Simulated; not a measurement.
The numbers below are computed, except where a source is named.
Kinetic energies: the exact non-interacting value of the Kohn-Sham orbitals and orbital-free approximations, as 100 (|E| - |E exact|)/|E exact|, negative where the magnitude is too small. Species: Am [Rn] 5f7 7s2; Si4+ [Ne]; He [He]. Level of theory: non-relativistic Kohn-Sham, exchange-only PBE, spin-polarised, spherical densities, point nucleus (a radial shooting solver on a logarithmic mesh with Libxc functionals). Every spin shell is full or empty, so the densities are truly spherical. Functionals are evaluated on that one density, not self-consistently.

| functional | Am | Si4+ | He |
|---|---|---|---|
| exact (hartree) | 27694.4 | 285.039 | 2.85204 |
| Thomas-Fermi | -4.35 | -7.51 | -11.52 |
| von Weizsacker | -66.59 | -35.77 | 0.00 |
| TF + vW | +29.06 | +56.72 | +88.48 |
| TF + vW/9 | -0.64 | -0.37 | -0.41 |
| TF + vW/5 | +2.33 | +5.34 | +8.48 |
| LC94 | +0.04 | +0.25 | -0.71 |
| APBEK | +0.06 | +0.37 | -0.76 |
| revAPBEK | +0.19 | +0.77 | +0.12 |
| Perdew 92 | -0.63 | -0.36 | -0.39 |
| Thakkar | -0.81 | +0.09 | -0.38 |
| Pearson | -0.77 | -1.67 | -5.18 |
| LKT | +14.93 | +33.12 | +58.50 |
| PG1 | +11.62 | +27.09 | +50.79 |
| DePristo-Kress | -0.19 | +0.21 | -0.74 |
| Ernzerhof | -0.45 | +0.45 | +2.74 |

Cost: 3 timed runs behind this took 0.12 to 0.51 s of wall time each, on one thread of Arm Neoverse N1. The hosts were shared with other jobs.
